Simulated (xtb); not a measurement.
C$_{2}$H$_{5}$, charge +1, singlet, from a rough starting geometry (a state made from the parent by changing its charge); GFN2-xTB (xtb).

Input for xtb:
```
$ xtb mol.xyz --gfn 2 --chrg 1 --opt vtight --json

# file mol.xyz
7

C      0.85755131    -0.01709368     0.00105034
C     -0.53589621     0.19092460    -0.00558612
H      1.54574932     0.71706361    -0.06940919
H      1.16353452    -1.09808841     0.09126049
H     -1.02531098    -0.33910872     0.84364091
H     -0.83381250     1.18049128    -0.10559729
H     -1.08524766    -0.48771210    -0.64946174
```

The log (banner, timings and long lists left out):

```
   ID    Z sym.   atoms
    1    6 C      1, 2
    2    1 H      3-7

           -------------------------------------------------
          |                Calculation Setup                |
           -------------------------------------------------

           -------------------------------------------------
          |                 G F N 2 - x T B                 |
           -------------------------------------------------

          ...................................................
          :                      SETUP                      :
          :.................................................:
          :  # basis functions                  13          :
          :  # atomic orbitals                  13          :
          :  # shells                            9          :
          :  # electrons                        12          :
          :  max. iterations                   250          :
          :  Hamiltonian                  GFN2-xTB          :
          :  restarted?                      false          :
          :  GBSA solvation                  false          :
          :  PC potential                    false          :
          :  electronic temp.          300.0000000     K    :
          :  accuracy                    1.0000000          :
          :  -> integral cutoff          0.2500000E+02      :
          :  -> integral neglect         0.1000000E-07      :
          :  -> SCF convergence          0.1000000E-05 Eh   :
          :  -> wf. convergence          0.1000000E-03 e    :
          :  Broyden damping             0.4000000          :
          :  net charge                          1          :
          :  unpaired electrons                  0          :
          ...................................................

 iter      E             dE          RMSdq      gap      omega  full diag
   1     -6.3751040 -0.637510E+01  0.662E+00    3.54       0.0  T
   2     -6.3831880 -0.808402E-02  0.332E+00    2.71       1.0  T
   3     -6.3707555  0.124325E-01  0.311E+00    3.24       1.0  T
   4     -6.3980986 -0.273431E-01  0.279E-01    2.78       1.0  T
   5     -6.3982020 -0.103422E-03  0.999E-02    2.78       1.0  T
   6     -6.3982038 -0.177266E-05  0.356E-02    2.80       1.1  T
   7     -6.3982061 -0.233769E-05  0.119E-02    2.79       3.2  T
   8     -6.3982067 -0.607427E-06  0.201E-03    2.79      18.8  T
   9     -6.3982067 -0.175330E-07  0.845E-04    2.79      44.7  T
[...]
         :: total energy              -6.267633823574 Eh    ::
 * total energy  :    -6.2676338 Eh     change       -0.1274527E-09 Eh
 * total energy  :    -6.2759920 Eh     change       -0.8358204E-02 Eh
 * total energy  :    -6.2769033 Eh     change       -0.9113086E-03 Eh
 * total energy  :    -6.2769411 Eh     change       -0.3779704E-04 Eh
 * total energy  :    -6.2769392 Eh     change        0.1924354E-05 Eh
 * total energy  :    -6.2769527 Eh     change       -0.1345191E-04 Eh
 * total energy  :    -6.2769560 Eh     change       -0.3323249E-05 Eh
 * total energy  :    -6.2769575 Eh     change       -0.1490846E-05 Eh
 * total energy  :    -6.2769589 Eh     change       -0.1423037E-05 Eh
 * total energy  :    -6.2769591 Eh     change       -0.1848973E-06 Eh
 * total energy  :    -6.2769591 Eh     change       -0.4163350E-07 Eh
   *** GEOMETRY OPTIMIZATION CONVERGED AFTER 11 ITERATIONS ***
         :: total energy              -6.276959124720 Eh    ::
[...]

     #   Z          covCN         q      C6AA      α(0)
     1   6 C        2.830     0.056    26.725     8.471
     2   6 C        3.747    -0.126    22.991     6.839
     3   1 H        0.925     0.189     1.154     1.680
     4   1 H        0.925     0.180     1.204     1.716
     5   1 H        0.921     0.265     0.821     1.417
     6   1 H        0.925     0.169     1.270     1.762
     7   1 H        0.921     0.265     0.821     1.417

 Mol. C6AA /au·bohr⁶  :        226.606141
 Mol. C8AA /au·bohr⁸  :       5076.986114
 Mol. α(0) /au        :         23.301838

Wiberg/Mayer (AO) data.
largest (>0.10) Wiberg bond orders for each atom

 ---------------------------------------------------------------------------
     #   Z sym  total        # sym  WBO       # sym  WBO       # sym  WBO
 ---------------------------------------------------------------------------
     1   6 C    3.689 --     2 C    1.537     4 H    0.948     3 H    0.947
                             5 H    0.129     7 H    0.129
     2   6 C    3.970 --     1 C    1.537     6 H    0.952     7 H    0.739
                             5 H    0.739
     3   1 H    0.964 --     1 C    0.947
     4   1 H    0.967 --     1 C    0.948
     5   1 H    0.930 --     2 C    0.739     1 C    0.129
     6   1 H    0.971 --     2 C    0.952
     7   1 H    0.930 --     2 C    0.739     1 C    0.129
 ---------------------------------------------------------------------------

Topologies differ in total number of bonds
Writing topology from bond orders to xtbtopo.mol

molecular dipole:
                 x           y           z       tot (Debye)
 q only:       -0.136      -0.184       0.056
   full:       -0.128      -0.257       0.063       0.747
molecular quadrupole (traceless):
                xx          xy          yy          xz          yz          zz
 q only:        3.321       0.194      -0.839      -0.162      -0.186      -2.482
  q+dip:        3.474       0.531      -0.137      -0.221      -0.361      -3.337
   full:        2.931       0.469      -0.840      -0.172      -0.155      -2.091

optimized geometry written to: xtbopt.xyz

           -------------------------------------------------
          | TOTAL ENERGY               -6.276959124720 Eh   |
          | GRADIENT NORM               0.000023470167 Eh/α |
          | HOMO-LUMO GAP               2.688189228753 eV   |
           -------------------------------------------------

normal termination of xtb
```
